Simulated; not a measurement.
The numbers below are computed, except where a source is named.
All-electron atom: the lutetium ion Lu34+ in [Ar] 3d10 4s2 4p5.75 4d1 5p0.25 (fractional occupations, a model configuration).

Level of theory: Dirac Kohn-Sham, PBE, spin-unpolarised, spherical densities, finite nucleus; open shells fill j = l - 1/2 first; Fermi nuclear charge, rms radius 5.37 fm (a radial shooting solver on a logarithmic mesh with Libxc functionals).

Energy parts (hartree):
| part | energy |
|---|---|
| total | -13928.8206 |
| kinetic | 15601.7813 |
| electron-nucleus | -32621.1606 |
| Hartree | 3337.8582 |
| exchange-correlation | -247.2995 |

Orbitals (lengths in bohr, moments of r in powers of bohr):
| orbital | occ. | eigenvalue (hartree) | <1/r> | small-component weight |
|---|---|---|---|---|
| 1s1/2 | 2 | -2371.799 | 82.18 | 7.11e-02 |
| 2s1/2 | 2 | -446.2100 | 19.89 | 1.60e-02 |
| 2p1/2 | 2 | -428.3363 | 19.86 | 1.61e-02 |
| 2p3/2 | 4 | -387.2498 | 16.96 | 1.46e-02 |
| 3s1/2 | 2 | -139.3389 | 7.375 | 5.33e-03 |
| 3p1/2 | 2 | -131.5360 | 7.291 | 5.27e-03 |
| 3p3/2 | 4 | -122.5550 | 6.550 | 4.88e-03 |
| 3d3/2 | 4 | -109.4911 | 6.432 | 4.74e-03 |
| 3d5/2 | 6 | -107.5157 | 6.255 | 4.63e-03 |
| 4s1/2 | 2 | -61.93112 | 3.456 | 2.18e-03 |
| 4p1/2 | 2 | -58.62846 | 3.384 | 2.12e-03 |
| 4p3/2 | 3.75 | -55.90369 | 3.141 | 2.00e-03 |
| 4d3/2 | 1 | -50.53706 | 3.020 | 1.88e-03 |
| 4d5/2 | 0 | -49.95290 | 2.963 | 1.85e-03 |
| 5p1/2 | 0.25 | -33.24153 | 1.922 | 1.10e-03 |
| 5p3/2 | 0 | -32.10082 | 1.817 | 1.05e-03 |

The highest occupied level is 5p1/2 at -904.55 eV. The configuration is held as typed, so some empty levels lie below it. Summed over all electrons, <r^2> = 2.960 bohr^2, which gives a Langevin (diamagnetic) susceptibility term of -2.34 x 10^-6 cm^3/mol.

Timing: the calculation behind this took 0.12 s on one thread (processor not recorded).
